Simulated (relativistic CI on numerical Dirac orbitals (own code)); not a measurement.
## Inner-shell lines of Sg CIV

Calculated at this level of theory: Dirac-Coulomb-Breit CI, KLI orbitals optimised for each configuration, a model potential for QED, unscaled Slater integrals (own radial code, finite nucleus).

Configuration list: 1s2.2s, 1s.2s.2p, 1s.2s.3p, 1s.2p2, 1s.2p.3p, 1s2.2p. Levels of other configurations are missing.

The table holds the strongest lines. The upper levels have an inner-shell vacancy. Auger decay, open to those above the ionisation limit, is not computed, and radiative decays to configurations outside the model are missing too. Absolute energies can be off by a few tenths of a per cent, so close lines can change order. LS names give the leading component, which can be well under half, for lower levels too. Brackets number the levels in order of energy.

| λ (Å) | Upper | Lower | A (s⁻¹) | gA (s⁻¹) |
| --- | --- | --- | --- | --- |
| 0.0921788 | 1s.2s.2p 4P°_3/2 [4] | 1s2.2s 2S_1/2 [1] | 5.28e+16 | 2.11e+17 |
| 0.0921315 | 1s.2p2 4P_1/2 [6] | 1s2.2p 2P°_1/2 [2] | 8.21e+16 | 1.64e+17 |
| 0.0921126 | 1s.2s.2p 4P°_1/2 [5] | 1s2.2s 2S_1/2 [1] | 2.95e+16 | 5.91e+16 |
| 0.0920702 | 1s.2p2 2D_5/2 [11] | 1s2.2p 2P°_3/2 [3] | 5.43e+16 | 3.26e+17 |
| 0.0920493 | 1s.2p2 4P_3/2 [12] | 1s2.2p 2P°_3/2 [3] | 5.32e+16 | 2.13e+17 |
| 0.0920281 | 1s.2p2 2P_1/2 [13] | 1s2.2p 2P°_3/2 [3] | 5.47e+16 | 1.09e+17 |
| 0.0865079 | 1s.2p2 4P_3/2 [12] | 1s2.2p 2P°_1/2 [2] | 3.63e+16 | 1.45e+17 |
| 0.0864892 | 1s.2p2 2P_1/2 [13] | 1s2.2p 2P°_1/2 [2] | 8.38e+16 | 1.68e+17 |
| 0.0864033 | 1s.2s.2p 2P°_3/2 [9] | 1s2.2s 2S_1/2 [1] | 6.06e+16 | 2.42e+17 |
| 0.0863772 | 1s.2p2 2D_3/2 [15] | 1s2.2p 2P°_1/2 [2] | 4.73e+16 | 1.89e+17 |
| 0.086349 | 1s.2s.2p 2P°_1/2 [10] | 1s2.2s 2S_1/2 [1] | 8.05e+16 | 1.61e+17 |
| 0.0863352 | 1s.2p2 4P_5/2 [16] | 1s2.2p 2P°_3/2 [3] | 2.12e+16 | 1.27e+17 |
| 0.0862804 | 1s.2p2 2P_3/2 [17] | 1s2.2p 2P°_3/2 [3] | 1.26e+17 | 5.02e+17 |
| 0.0862445 | 1s.2p2 2S_1/2 [18] | 1s2.2p 2P°_3/2 [3] | 6.31e+16 | 1.26e+17 |
| 0.0861921 | 1s.2s.2p 2P°_3/2 [14] | 1s2.2s 2S_1/2 [1] | 2.29e+16 | 9.17e+16 |
| 0.0764632 | 1s.2p.3p 2D_5/2 [33] | 1s2.2p 2P°_3/2 [3] | 1.05e+16 | 6.29e+16 |
| 0.0753931 | 1s.2p.3p 2D_3/2 [29] | 1s2.2p 2P°_1/2 [2] | 1.41e+16 | 5.64e+16 |
| 0.0752986 | 1s.2s.3p 2P°_3/2 [26] | 1s2.2s 2S_1/2 [1] | 1.49e+16 | 5.95e+16 |
| 0.0752223 | 1s.2p.3p 4P_5/2 [40] | 1s2.2p 2P°_3/2 [3] | 1.49e+16 | 8.94e+16 |
| 0.0752052 | 1s.2p.3p 2D_5/2 [41] | 1s2.2p 2P°_3/2 [3] | 9.38e+15 | 5.63e+16 |

Run time: the run behind this took 0.16 s of wall time on one thread (processor not recorded).
